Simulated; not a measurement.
Abstraction of Br: C2H3BrO + AlHBr → C2H3O + AlHBr2

Species: C2H3BrO (acetyl bromide) `CC(=O)Br`, singlet; AlHBr `[AlH][Br]`, doublet; C2H3O (acetyl radical) `C[C]=O`, doublet; AlHBr2 `[Br][AlH][Br]`, singlet. A radical takes Br: the energy is the difference in strength between the C–Br bond broken and the Al–Br bond made.

Shapes, held fixed at every level: PBE0-D4/def2-TZVP. Programs: an electronic-structure code. The zero-point and thermal change to 298 K, harmonic and unscaled (PBE0-D4/def2-TZVP), is -1.0 kJ/mol.

```
               level                   kind  ΔH(298 K) (kJ/mol)  less CCSD(T)/def2-TZVPP
         HF/def2-SVP           Hartree–Fock              -168.7                    -32.9
   PBE-D4/def2-TZVPP                    GGA              -103.9                    +31.9
r2SCAN-D4/def2-TZVPP               meta-GGA              -121.1                    +14.7
  PBE0-D4/def2-TZVPP          global hybrid              -120.3                    +15.5
        MP2/def2-SVP    perturbation theory              -135.7                     +0.1
      MP2/def2-TZVPP    perturbation theory              -128.5                     +7.3
    CCSD(T)/def2-SVP  coupled cluster or CI              -140.8                     -5.0
  CCSD(T)/def2-TZVPP  coupled cluster or CI              -135.8                      0.0
```

The highest level, CCSD(T)/def2-TZVPP, gives ΔH(298 K) = -135.8 kJ/mol; the levels span -168.7 to -103.9. The column of differences is taken from that level and isn't an error. No measured value is set beside it here. Open shells run unrestricted unless RO is named. Relativity is left out for Br unless named. Correlated rows may include outer-core shells of Br, which these sets cover unevenly.

Time and hardware: 24 timed runs behind this (inputs of 3 to 7 atoms) took 1.4 to 48 s of wall time each (median 2.7 s), on 2 to 4 threads of Intel Xeon Platinum 8375C (where recorded). Of these: PBE-D4/def2-TZVPP single point (4 runs), 1.4 to 1.9 s each; CCSD(T)/def2-SVP single point (4 runs), 1.9 to 4.7 s each; r2SCAN-D4/def2-TZVPP single point (4 runs), 2.3 to 3.9 s each; PBE0-D4/def2-TZVP vibrational analysis (4 runs), 25 to 48 s each. This isn't a like-for-like benchmark. Some hosts were shared, and the program was a development build.
